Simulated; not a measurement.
In(F)(OH)2(NH3) (FH5InNO2), SMILES N.[OH][In]([OH])[F] (of its parts, which are bonded in the computed structure), neutral, multiplicity 1.

Geometry optimised at r2SCAN-D4/def2-SVP. The structure was generated by enumeration; whether it is a known compound was not checked. The def2 effective core potentials stand for the cores of In; spin–orbit coupling is left out. Other conformers were not sampled.

Two levels are set side by side: PBE/def2-SVPD and PBE0/def2-SVPD. Energy differences of separate SCF runs at the same geometry; the states with an electron removed or added have multiplicity 2 and 2. Differences are taken from unrounded values.

```
quantity                            PBE
---------------------------------  ----
vertical ionisation energy (eV)    9.80
vertical singlet–triplet gap (eV)  4.38
```

Question: These are the PBE values. What does PBE0 give? (An estimate is asked for; the answer gives what the named calculation found.)

Answer: 
| quantity | PBE0 | PBE minus PBE0 |
|---|---|---|
| vertical ionisation energy (eV) | 10.37 | -0.57 |
| vertical singlet–triplet gap (eV) | 5.00 | -0.62 |
